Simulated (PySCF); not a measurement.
CHCl (SMILES [CH]Cl), singlet, geometry from GFN2-xTB.

PySCF was given this input:
```python
from pyscf import gto, scf, dft

mol = gto.Mole()
mol.atom = '''
    C    -1.025550    0.511417    0.049250
    Cl    0.466701   -0.163191   -0.013230
    H    -1.780622   -0.294258   -0.070584
'''
mol.basis = '6-31g'
mol.charge = 0
mol.spin = 0
mol.verbose = 5
mol.build()

mf = dft.UKS(mol)
mf.xc = 'b3lyp'
mf.kernel()
```

**Question.** Predict the Mulliken (on the basis functions themselves) charges in atom order from B3LYP/6-31G in PySCF.

**Answer.** C1 -0.31, Cl2 0.17, H3 0.14

**Question.** What number of basis functions does B3LYP/6-31G give?

**Answer.** 24

**Question.** What HOMO-LUMO gap does B3LYP/6-31G give?

**Answer.** 2.88 eV

**Question.** What is the computed nuclear repulsion energy (B3LYP/6-31G)?

**Answer.** 39.7890 Eh
